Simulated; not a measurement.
Reaction (redistribution): `CBO[SiH2]C` + `[OH][Al]([F])[ZnH]` → `C[BH][Al]([OH])[F]` + `C[SiH2][O][ZnH]`

Program: an electronic-structure code. Geometries: PBE0-D4/def2-TZVP. ΔE: electronic, gas phase. CBS: MP2 limit from def2 TZ/QZ plus the TZ coupled-cluster correction, frozen cores. Functionals use def2-TZVPP. Scalar relativity is left out up to krypton. Each species was taken in one conformer, which may not be the lowest.

| level | ΔE (kcal/mol) |
| --- | --- |
| r2SCAN0 | 33.2 |
| CAM-B3LYP | 33.4 |
| HF/def2-SVP | 34.2 |
| CCSD/def2-SVP | 32.0 |
| HF/def2-TZVPP | 34.4 |
| MP2/def2-TZVPP | 30.7 |
| CCSD(T)/def2-TZVPP | 31.4 |
| HF/def2-QZVPP | 33.8 |

What does CCSD(T)/CBS give? (Best estimate.)

The calculation gave: +31.2 kcal/mol. The listed levels differ from it by 2.0, 2.2, 3.0, 0.8, 3.2, -0.5, 0.2, 2.6 kcal/mol.

Largest T1 diagnostic among the species: 0.015.

At CCSD(T), def2-SVP lies +1.2 kcal/mol from the extrapolated value and def2-TZVPP +0.2 kcal/mol. Leaving LDA and LC-ωPBE aside and taking each functional with its dispersion term where it has one, the values, not all of them listed here, spread over 2.2 kcal/mol, from ωB97X-V to BHLYP-D4. LDA lies +1.2 kcal/mol from PBE without D4. From BLYP to BHLYP (50 % exact exchange), in def2-TZVPP and without D4, ΔE moves by +1.1 kcal/mol.

CCSD(T)/CBS has its own doubt, a few kJ/mol, so smaller differences from it don't rank the levels.

Wall-clock times of runs on species here (6 to 14 atoms): LC-wPBE/def2-TZVPP single point (4 runs), 2.2 to 3.7 s each on 2 to 4 threads; CCSD(T)/def2-TZVPP single point (2 runs), 1.7 to 3 min each on 4 threads. They ran on various AMD EPYC, Arm Neoverse and Intel Xeon processors (where recorded). Some hosts were shared with other jobs. The program was a development build.
